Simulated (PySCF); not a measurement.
Finite-field polarisability of Ge(2+) (germanium, charge +2)

[Ar] 3d10 4s2, closed-shell 1S. Computed with PySCF 2.14 in aug-cc-pVDZ-DK (6s5p3d, 36 functions), with the spin-free X2C one-electron Hamiltonian (Gaussian nucleus). Frozen: [Ar] 3d10. Energy changes in a uniform field (μhartree):

```csv
axis,F (au),HF,MP2,CCSD,CCSD(T)
x,0.0041,-99.307,-95.740,-93.712,-93.712
x,0.0082,-397.258,-382.991,-374.879,-374.879
```

Q: Derive α along x at CCSD(T) from the two fields.

A: With ΔE = −αF²/2 − γF⁴/24, α = −(16 ΔE(F) − ΔE(2F))/(6F²) = 11.15 bohr³.

Q: And the mean polarisability at each level?

A: HF 11.81, MP2 11.39, CCSD 11.15, CCSD(T) 11.15 bohr³.

A double-zeta set is small for polarisabilities.
